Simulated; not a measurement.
Reactions of `BC[SiH2]S[SiH3]`.

Isolated molecules relaxed with PBE0-D4/def2-TZVP; ΔE leaves out vibrations. CCSD(T)/CBS is the MP2 limit (def2-TZVPP, def2-QZVPP) plus CCSD(T) − MP2 in def2-TZVPP, frozen cores. This one scheme is used for every species. DFT in def2-TZVPP. One conformer a species, not always the lowest.

```json
{"reaction": "`BC[SiH2]S[SiH3]` + H₂ → `BC[SiH3]` + `[SiH3]S`", "CCSD(T)/CBS(def2) (kcal/mol)": "11.7"}
{"reaction": "`BC[SiH2]S[SiH3]` + H–F → `F[SiH2]S[SiH3]` + `BC`", "CCSD(T)/CBS(def2) (kcal/mol)": "?"}
{"reaction": "`BC[SiH2]S[SiH3]` + `CO[Si](O)(O)O` → `CO[Si](O)(O)O[SiH3]` + `BC[SiH2]S`", "CCSD(T)/CBS(def2) (kcal/mol)": "-11.5"}
{"reaction": "`BC[SiH2]S[SiH3]` + `BO` → `BO[SiH2]S[SiH3]` + `BC`", "CCSD(T)/CBS(def2) (kcal/mol)": "?"}
{"reaction": "`BC[SiH2]S[SiH3]` → `BC[SiH2]S` + `[SiH2]`", "CCSD(T)/CBS(def2) (kcal/mol)": "71.5"}
{"reaction": "`BC[SiH2]S[SiH3]` + fluoromethane → `BC[SiH2]CF` + `[SiH3]S`", "CCSD(T)/CBS(def2) (kcal/mol)": "20.8"}
{"reaction": "`BC[SiH2]S[SiH3]` + `C=C[SiH](O)O` → `C=C[Si](O)(O)[SiH3]` + `BC[SiH2]S`", "CCSD(T)/CBS(def2) (kcal/mol)": "17.3"}
{"reaction": "`BC[SiH2]S[SiH3]` + `CN[SiH2]N` → `BN(C)[SiH2]N` + `C[SiH2]S[SiH3]`", "CCSD(T)/CBS(def2) (kcal/mol)": "?"}
{"reaction": "`BC[SiH2]S[SiH3]` + NH₃ → `N[SiH2]S[SiH3]` + `BC`", "CCSD(T)/CBS(def2) (kcal/mol)": "-8.5"}
{"reaction": "`BC[SiH2]S[SiH3]` + HCl → `[SiH3]S[SiH2]Cl` + `BC`", "CCSD(T)/CBS(def2) (kcal/mol)": "-19.4"}
```

(1) Fill in the missing values. (Estimate.)

Largest T1 diagnostic: 0.014, for `[SiH2]`.

Answers

(1) The calculation gave: `BC[SiH2]S[SiH3]` + H–F → `F[SiH2]S[SiH3]` + `BC`: -27.8 kcal/mol; `BC[SiH2]S[SiH3]` + `BO` → `BO[SiH2]S[SiH3]` + `BC`: -17.6 kcal/mol; `BC[SiH2]S[SiH3]` + `CN[SiH2]N` → `BN(C)[SiH2]N` + `C[SiH2]S[SiH3]`: -30.0 kcal/mol.

Wall times of runs on species here (2 to 15 atoms): PBE0-D4/def2-TZVPP single point (24 runs), 0.05 to 7.5 s each on 2 to 4 threads, plus one NVIDIA H100 GPU for 2 of the runs; PBE0-D4/def2-TZVP vibrational analysis (17 runs), 0.15 s to 8.5 min each on 2 to 4 threads. They ran on various AMD EPYC and Arm Neoverse processors (where recorded). Some hosts and some GPUs were shared with other jobs. The program was a development build.
